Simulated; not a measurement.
C8H18MoO3⁻, that is Mo(CtBu)(OMe)3 with one electron more. The state is a doublet with charge -1. Geometry PBE-D4/def2-SVP, that of the neutral singlet; atoms count from 1.

```xyz
30

Mo   -1.701    0.543   -0.175
C    -0.043    0.019   -0.006
C     1.375   -0.434    0.138
C     2.223    0.726    0.709
C     1.426   -1.643    1.101
C     1.920   -0.847   -1.248
H     2.190    1.609    0.041
H     3.283    0.412    0.818
H     1.851    1.039    1.705
H     2.472   -1.993    1.227
H     0.823   -2.487    0.712
H     1.028   -1.373    2.100
H     1.893    0.005   -1.957
H     1.319   -1.670   -1.684
H     2.972   -1.192   -1.163
O    -2.199    1.116    1.556
C    -1.588    1.191    2.818
H    -2.142    0.562    3.551
H    -1.604    2.240    3.190
H    -0.530    0.843    2.785
O    -2.628   -0.995   -0.768
C    -2.302   -2.330   -1.060
H    -2.606   -2.578   -2.102
H    -2.846   -3.017   -0.374
H    -1.210   -2.520   -0.956
O    -1.634    1.935   -1.452
C    -0.639    2.571   -2.213
H    -0.629    3.663   -1.993
H    -0.848    2.445   -3.300
H     0.372    2.158   -1.998
```

In the def2 sets Mo takes a core potential; there is no spin–orbit coupling. The highest occupied level of the charge -1 doublet lies above zero (up to 2.50 eV). By energy differences it is unbound by 0.99 eV (vertical, against the charge 0 singlet, at PBE0-D4/def2-SVP) and held by the finite basis.

Q: Estimate the Mulliken populations of the heavy atoms from the PBE0/def2-SVP orbitals of the program.

A: 
| atom | charge (e) | spin (α − β) | d electrons |
| --- | --- | --- | --- |
| Mo1 | 0.53 | 0.86 | 4.33 |
| C2 | -0.14 | -0.03 | – |
| C3 | -0.38 | 0.00 | – |
| C4 | 0.03 | 0.00 | – |
| C5 | 0.04 | 0.00 | – |
| C6 | 0.03 | 0.00 | – |
| O16 | -0.59 | 0.04 | – |
| C17 | 0.20 | -0.01 | – |
| O21 | -0.58 | 0.06 | – |
| C22 | 0.20 | -0.01 | – |
| O26 | -0.60 | 0.03 | – |
| C27 | 0.19 | -0.01 | – |
Mulliken values depend strongly on the basis.

Q: Where does the spin sit?

A: Summed by element: Mo 0.86, C -0.06, H 0.07, O 0.14, of 1 unpaired in all. Largest on single atoms: Mo1 0.86, O21 0.06, O16 0.04.

Q: And the Mayer bond orders between heavy atoms (over 0.3)?

A: Mo1–C2 2.72 (1.75 Å); Mo1–O16 0.91 (1.89 Å); Mo1–O21 0.90 (1.89 Å); Mo1–O26 0.91 (1.89 Å); C2–C3 0.89 (1.50 Å); C3–C4 1.03 (1.55 Å); C3–C5 1.03 (1.55 Å); C3–C6 1.03 (1.55 Å); O16–C17 1.01 (1.40 Å); O21–C22 1.02 (1.40 Å); O26–C27 1.01 (1.40 Å).
